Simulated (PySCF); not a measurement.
F$_{2}$OTa, doublet, geometry from GFN2-xTB (such geometries of metal compounds can be far from the true shape) (the multiplicity is a formal guess) (core potentials on Ta).

Here is a job for PySCF.
```python
from pyscf import gto, scf, dft

mol = gto.M(
    atom='''
Ta    0.004497   -0.001483   -0.000897
O     1.614449   -0.532308   -0.322242
F    -0.661223   -0.435282    1.640112
F    -0.810314    0.920470   -1.346395
''',
    basis='def2-svp',
    ecp={'Ta': 'def2-svp'},
    charge=0,
    spin=1,
    verbose=4,
    symmetry=True,
)

mf = dft.UKS(mol)
mf.xc = 'pbe0'
mf.kernel()
mf.analyze()
```

Task: Estimate the nuclear repulsion energy that PBE0/def2-SVP (PySCF) returns for this input.

Result: 138.2132 Eh

Task: What is the computed dipole moment (PBE0/def2-SVP)?

Result: 2.27 D

Task: What is the computed number of basis functions (PBE0/def2-SVP)?

Result: 74

Task: What HOMO energy does PBE0/def2-SVP give?

Result: -7.12 eV

Task: What is the computed <S^2> (PBE0/def2-SVP)?

Result: 0.755

Task: What total energy does PBE0/def2-SVP give?

Result: -331.5888 Eh

These values belong to the state on which the SCF converged, which isn't shown to be the lowest.
